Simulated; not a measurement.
Stepwise reaction of `CC[SiH2]CC` with hydrogen fluoride, as a gas-phase model of exchange steps in deposition or etching. ΔE in kJ/mol.

Isolated molecules relaxed with PBE0-D4/def2-TZVP; ΔE leaves out vibrations. CBS: MP2 limit from def2 TZ/QZ plus the TZ coupled-cluster correction, frozen cores. This one scheme is used for every species. Functionals use def2-TZVPP. B3LYP here is the variant with VWN-RPA as its local correlation; programs differ in this. Each species was taken in one conformer, which may not be the lowest.

| step | reaction | PBE-D4 | B3LYP-D4 | ωB97M-V | CCSD(T)/CBS |
| --- | --- | --- | --- | --- | --- |
| 1 | `CC[SiH2]CC` + H–F → `CC[SiH2]F` + `CC` | -135.7 | -150.4 | -147.5 | -143.2 |
| 2 | `CC[SiH2]F` + H–F → `F[SiH2]F` + `CC` | -141.7 | -155.8 | -153.3 | -151.5 |

By hand: ΔE of the 2 steps together at CCSD(T)/CBS.

(-143.2) + (-151.5) = -294.7 kJ/mol, or -147.3 kJ/mol a step.

In ΔE each step is lower than the one before. All are downhill at CCSD(T)/CBS. PBE-D4 differs from CCSD(T)/CBS by 7.5 to 9.8 kJ/mol a step. Only this route is followed, and other bonds may react first. Isolated molecules leave out the surface, adducts and barriers. Largest T1 diagnostic: 0.012.

Wall times of runs on species here: PBE0-D4/def2-TZVP vibrational analysis (4 runs), 1.2 s to 1.7 min each. They ran on 2 to 4 threads of AMD EPYC 7R13 or Arm Neoverse V2 (where recorded), plus one NVIDIA H100 GPU for one of the runs. Some shared hosts and GPUs; development build.
